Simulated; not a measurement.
Calculated with an electronic-structure code (gas phase, PBE0-D4/def2-TZVP geometries, no zero-point term in ΔE). CBS: MP2 limit from def2 TZ/QZ plus the TZ coupled-cluster correction, frozen cores. This one scheme is used for every species. For Ge outer-core shells are correlated without core-valence functions, which leaves a few kJ/mol of doubt a bond. Scalar relativity is left out up to krypton. Each species was taken in one conformer, which may not be the lowest.

Consider the ligand exchange at a Ge–N bond: `C[S][GeH]([NH2])[F]` + CH₃OH → `C[O][GeH]([F])[S]C` + NH₃.

`C[S][GeH]([NH2])[F]`:

Cartesian coordinates in Å:
```
C -1.005 1.330 0.919
S -1.321 -0.456 1.051
Ge -0.033 -1.177 -0.562
N 1.597 -0.372 -0.439
F -0.574 -0.605 -2.117
H -1.336 1.775 1.856
H 0.057 1.522 0.778
H -1.574 1.756 0.094
H -0.116 -2.710 -0.621
H 2.133 -0.393 -1.295
H 2.171 -0.670 0.337
```

CH₃OH:

Cartesian coordinates in Å:
```
C 0.090 0.021 -0.344
O 0.293 -0.126 1.042
H 1.069 -0.041 -0.820
H -0.353 0.991 -0.601
H -0.542 -0.774 -0.760
H -0.557 -0.073 1.483
```

`C[O][GeH]([F])[S]C`:

Cartesian coordinates in Å:
```
C 0.499 -1.678 -1.832
O 1.082 -1.646 -0.542
Ge 0.465 -0.572 0.697
F -1.204 -0.974 1.008
S 0.458 1.497 -0.036
C -0.723 2.212 1.149
H 0.425 -0.680 -2.275
H 1.141 -2.293 -2.465
H -0.499 -2.125 -1.805
H 1.227 -0.872 1.988
H -0.312 2.230 2.158
H -0.895 3.236 0.821
H -1.665 1.666 1.134
```

NH₃:

```xyz
4

N     0.074    0.186    0.198
H    -0.557   -0.516    0.562
H    -0.395    0.632   -0.581
H     0.877   -0.302   -0.179
```

```tsv
species	CCSD/CBS(def2) energy (Eh)
`C[S][GeH]([NH2])[F]`	-2670.08429
CH₃OH	-115.60252
`C[O][GeH]([F])[S]C`	-2729.19518
NH₃	-56.50119
```

Question: Work out ΔE.

Answer: ΔE = (-2729.19518) + (-56.50119) − (-2670.08429) − (-115.60252) = -0.00956 Eh = -25.1 kJ/mol. CCSD(T)/CBS gives -26.4 kJ/mol.

Largest T1 diagnostic among the species: 0.012.

Wall times of runs on species here (4 to 13 atoms): PBE0-D4/def2-TZVP relaxation (4 runs), 2.4 to 27 s each on 2 threads, plus one NVIDIA H100 GPU for 2 of the runs; PBE0-D4/def2-TZVP vibrational analysis (2 runs), 7.5 to 29 s each on 2 threads. The processor was AMD EPYC 7R13 (where recorded). Some hosts and some GPUs were shared, so the times are rough. The program was a development build.
